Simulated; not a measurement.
Input (wB97X-V/def2-TZVP):

Input:
```yaml
crystal:
  periodic: [false, false, false]
  atoms:
    - {symbol: La, position_ang: [-0.00000000, -0.00000000, -0.23123364]}
    - {symbol: O, position_ang: [0.00000000, 0.00000000, 1.64753969]}
basis:
  gaussian:
    orbitals: def2-TZVP
hamiltonian:
  xc: {name: wB97X-V}
total_charge: 1
relax: {f_tol: 0.003, max_steps: 100}
```

End of the output:

```
the calculation of the forces begins
reference -2900.42424251 eV, -106.5886249340 hartree; 9, 9 occupied and 62, 62 virtual orbitals, 474 factors
relax step   3: F+E_penalty+E_count = -2900.42424502 eV  Δ(F+E_penalty+E_count) = -7.162e-4 eV  max|allowed force component| = 1.245e-3 eV/Å  Δτ_max = 0.0029 Å  (33 SCF iters, accepted)
integrals: 0.05 GiB planned
474 factors; their error is unknown
integrals: 0.09 GiB planned
150 factors; integrals over basis functions are off by at most 3.4e-5 eV
mean field: 0.28 GiB planned
mean field -2900.42424502 eV, -106.5886250262 hartree, gradient 2.2e-5 eV, S^2 0.000000; 1 other end points of the search recorded, 0 dependent functions left out
the calculation of the forces begins
reference -2900.42424251 eV, -106.5886249340 hartree; 9, 9 occupied and 62, 62 virtual orbitals, 474 factors
Total energy: -2900.42424251 eV, -106.5886249340 hartree
Atom 0 at    -0.000000    -0.000000    -0.219916 Å, force    -0.000000    -0.000000    -0.001245 eV/Å
Atom 1 at     0.000000     0.000000     1.636222 Å, force     0.000000     0.000000     0.001245 eV/Å
Dipole moment:     0.000000    -0.000000    -1.483008 e Å
```
